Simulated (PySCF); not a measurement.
Input for PySCF:
```python
from pyscf import gto, scf, dft

mol = gto.Mole()
mol.atom = '''
    Cl    2.124419    0.104465   -0.029922
    C     0.561277   -0.263568    0.045640
    C    -0.569728    0.532041   -0.096814
    Cl   -2.268633   -0.022802   -0.300577
    H    -0.782120    1.681631    0.182299
'''
mol.basis = 'sto-3g'
mol.charge = 0
mol.spin = 1
mol.verbose = 4
mol.build()

mf = dft.UKS(mol)
mf.xc = 'r2scan'
mf.kernel()
g = mf.nuc_grad_method()
grad = g.kernel()
```

Q: What is the computed nuclear repulsion energy (R2SCAN/STO-3G, gradient (PySCF))?

A: 161.2506 Eh

Q: What is the computed <S^2> (R2SCAN/STO-3G, gradient)?

A: 0.795

Q: Give the number of basis functions at the level R2SCAN/STO-3G, gradient.

A: 29

Q: Estimate the HOMO energy that R2SCAN/STO-3G, gradient returns for this input.

A: -4.52 eV

Q: Estimate the dipole moment that R2SCAN/STO-3G, gradient returns for this input.

A: 1.42 D

Q: What is the computed total energy (R2SCAN/STO-3G, gradient)?

A: -986.0373 Eh

These values belong to the state on which the SCF converged, which isn't shown to be the lowest.
